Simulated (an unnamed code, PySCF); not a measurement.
Al(F)2(Cl)(NH3) (AlClF2H3N), SMILES N.[F][Al]([Cl])[F] (of its parts, which are bonded in the computed structure), neutral, multiplicity 1. Atoms are numbered in the order given.

```xyz
8

Al     0.1202    -0.1947     0.3094
F      1.7643    -0.0496     0.5796
F     -0.7317    -1.1521     1.3842
Cl    -0.8795     1.5117    -0.4539
N      0.1470    -1.4203    -1.2871
H     -0.3059    -0.9845    -2.0949
H     -0.3442    -2.2929    -1.0738
H      1.1114    -1.6499    -1.5429
```

Geometry optimised at B3LYP-D3(BJ)/def2-SVP.

Two levels are set side by side: PBE-D3(BJ)/def2-SVP (unnamed code) and B3LYP-D3(BJ)/def2-SVP (unnamed code). Each level has its own optimised geometry; the coordinates shown are those of the second. Frequencies come from the Hessian of PySCF at each geometry. Differences are taken from unrounded values.

```csv
quantity,B3LYP-D3(BJ),PBE-D3(BJ),PBE-D3(BJ) minus B3LYP-D3(BJ)
mean bond length (Å),1.507,1.516,0.009
bond Al1–F2 (Å),1.673,1.684,0.011
bond Al1–F3 (Å),1.673,1.684,0.011
bond Al1–Cl4 (Å),2.120,2.127,0.008
bond Al1–N5 (Å),2.013,2.023,0.010
bond N5–H6 (Å),1.023,1.030,0.007
bond N5–H7 (Å),1.024,1.031,0.007
bond N5–H8 (Å),1.024,1.031,0.007
highest harmonic wavenumber (cm⁻¹),3567,3501,-66
mean harmonic wavenumber (cm⁻¹),1116,1087,-29
zero-point energy (kcal/mol),28.72,27.98,-0.74
```

GGA bonds tend to be longer and softer than those of functionals with exact exchange. Differences between two approximate levels are no errors against the true value.
